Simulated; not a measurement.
Neutral uranium, 92 electrons, occupied as [Rn] 5f3 6d1 7s2 (the NIST ground configuration). Method: Dirac Kohn-Sham, PBEsol, spin-unpolarised, spherical densities, point nucleus; open shells are shared between the two j in proportion to 2j + 1; computed with a radial shooting solver on a logarithmic mesh with Libxc functionals.

Normalised radial functions P(r) = r R(r) (large component), r in bohr:

r           6d3/2    7p3/2
0.001497   0.0000   0.0006
0.001771   0.0001   0.0009
0.002095   0.0001   0.0012
0.002478   0.0001   0.0016
0.002932   0.0002   0.0021
0.00344    0.0003   0.0028
0.00407    0.0004   0.0037
0.004814   0.0006   0.0049
0.005695   0.0009   0.0064
0.006736   0.0013   0.0083
0.007969   0.0020   0.0108
0.009427   0.0030   0.0138
0.01115    0.0044   0.0174
0.01319    0.0065   0.0215
0.0156     0.0095   0.0261
0.01846    0.0138   0.0309
0.02184    0.0198   0.0353
0.02583    0.0280   0.0388
0.03056    0.0388   0.0402
0.03614    0.0524   0.0384
0.04276    0.0687   0.0323
0.05058    0.0867   0.0210
0.05983    0.1044   0.0045
0.07078    0.1183  -0.0156
0.08372    0.1234  -0.0358
0.09904    0.1140  -0.0510
0.1162     0.0870  -0.0550
0.1375     0.0380  -0.0437
0.1626    -0.0278  -0.0158
0.1924    -0.0983   0.0228
0.2276    -0.1539   0.0592
0.2692    -0.1730   0.0774
0.3185    -0.1401   0.0651
0.3767    -0.0543   0.0213
0.4457     0.0656  -0.0401
0.5272     0.1846  -0.0942
0.6236     0.2612  -0.1145
0.7377     0.2628  -0.0861
0.8727     0.1784  -0.0140
1.032      0.0235   0.0776
1.221     -0.1672   0.1555
1.445     -0.3529   0.1910
1.709     -0.4992   0.1688
2.021     -0.5856   0.0909
2.391     -0.6084  -0.0264
2.829     -0.5780  -0.1597
3.346     -0.5112  -0.2857
3.927     -0.4279  -0.3801
4.645     -0.3314  -0.4368
5.495     -0.2365  -0.4415
6.5       -0.1539  -0.4000
7.689     -0.0912  -0.3302
9.096     -0.0486  -0.2480
10.76     -0.0228  -0.1671
12.73     -0.0092  -0.1002
15.06     -0.0031  -0.0532
17.81     -0.0009  -0.0249
21.07     -0.0002  -0.0101

6d3/2: eigenvalue -2.661 eV, 3 radial nodes at r = 0.152, 0.408, 1.05 bohr, <r> = 3.15 bohr, 90 % of the charge inside 4.98 bohr. 7p3/2 (empty): eigenvalue -0.994 eV, 5 radial nodes at r = 0.0623, 0.175, 0.400, 0.896, 2.31 bohr, <r> = 6.31 bohr, 90 % of the charge inside 9.53 bohr.

Timing: the run behind this took 0.25 s of wall time on one thread of Arm Neoverse V2. The host was shared with other jobs, which can slow a run.
